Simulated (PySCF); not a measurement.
**Which determinant of BeAt⁺ lies lowest?**

Unrestricted PBE0; basis Be def2-SVPD, At def2-SVPD with ECP60; scalar-relativistic core potentials; PySCF 2.14. Outer shells of the fragments: Be 2s2; At+ 5d10 6s2 6p4.

Followed along the bond (rough minima from three points):

| 2Ms+1 | unpaired | ⟨S²⟩ at the start | R at minimum (Å) | Te (eV) |
| --- | --- | --- | --- | --- |
| 1 | none | 0.00 | 2.19 | 0.00 |
| 1 | σ ↑, π ↓ | 1.00 | 2.57 | 1.50 |
| 3 | σ ↑, π ↑ | 2.00 | none in the scan | ≤ 1.47 |

Solutions found at the starting distance of 2.485 Å, counted from the lowest of them; the search is not exhaustive and high or unbound solutions are not listed, so other states can lie among these:

```tsv
2Ms+1	unpaired	term	E (eV)	⟨S²⟩	⟨Lz²⟩	μ (D)
1	none	¹Σ⁺	0.00	0.00	0.00	-9.63
3	σ ↑, π ↑	³Π	1.01	2.00	1.00	-3.66
1	σ ↑, π ↓	mixed	1.06	1.00	1.00	-3.64
3	σ ↑↑	³Σ⁺	2.99	2.01	0.00	-4.50
3	π ↑↑	mixed	3.30	2.01	2.00	-5.41
1	π ↑↓	mixed	3.44	1.03	2.00	-5.41
3	π ↑↑	mixed	3.46	2.01	2.00	-5.46
3	σ ↑, π ↑	³Π	5.21	2.00	1.00	-6.21
1	π ↑↓	mixed	6.09	1.00	2.01	1.07
1	none	mixed	7.27	0.00	2.00	1.05
```

A term symbol is given only where ⟨S²⟩ and ⟨Lz²⟩ are close to those of a pure state; real π, δ and φ orbitals otherwise mix terms. A positive dipole points towards At; it is taken about the centre of mass and depends on that origin.

These are scalar-relativistic numbers at best; spin–orbit coupling would shift them, the dissociation energy most. Counting both spins, an empty level lies below a filled one in some of these solutions, because spin and occupation are held.

The PySCF run behind this (2 atoms in its input) needed 11 s on one thread of Arm Neoverse N1. The host was shared, so the time is rough.
